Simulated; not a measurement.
Reactions of CH$_{4}$FISn, SMILES `[CH3][SnH]([F])[I]`.

Calculated with an electronic-structure code (gas phase, PBE0-D4/def2-TZVP geometries, no zero-point term in ΔE). CCSD(T)/CBS is the MP2 limit (def2-TZVPP, def2-QZVPP) plus CCSD(T) − MP2 in def2-TZVPP, frozen cores. This one scheme is used for every species. Functionals use def2-TZVPP. B3LYP here is the variant with VWN-RPA as its local correlation; programs differ in this. def2 core potentials past Kr. For I, Sn outer-core shells are correlated without core-valence functions, which leaves a few kJ/mol of doubt a bond. Each species was taken in one conformer, which may not be the lowest.

```tsv
reaction	B2PLYP (kJ/mol)	HF/CBS(def2) (kJ/mol)	B3LYP-D4 (kJ/mol)	CCSD/CBS(def2) (kJ/mol)
`[CH3][SnH]([F])[I]` + H₂ → `[F][SnH2][I]` + CH₄	-31	-51	-30	-26
`[CH3][SnH]([F])[I]` + H–F → `[F][SnH]([F])[I]` + CH₄	-68	-79	-69	-56
`[CH3][SnH]([F])[I]` + `BCCCCl` → `[CH3][SnH]([F])[CH2]Cl` + `BCCI`	146	167	147	148
`[CH3][SnH]([F])[I]` + `C=C(O)C(=N)F` → `[CH3][Sn]([F])([F])[I]` + `C=C(O)C=N`	-132	-128	-130	-137
`[CH3][SnH]([F])[I]` → `[CH3][Sn][F]` + HI	121	137	118	142
```

(1) Give the CCSD(T)/CBS values in the same order. (Estimate.)

Largest T1 diagnostic: 0.015, for `[CH3][Sn][F]`.

Answers

(1) The program gave: -21, -56, 145, -138, 145 kJ/mol.

Wall-clock times of runs on species here (2 to 13 atoms): PBE0-D4/def2-TZVPP single point (14 runs), 0.05 to 6 s each; PBE0-D4/def2-TZVP vibrational analysis (11 runs), 0.15 s to 2.8 min each. They ran on 2 to 4 threads of various AMD EPYC, Arm Neoverse and Intel Xeon processors (where recorded). Some hosts were shared, and the program was a development build.
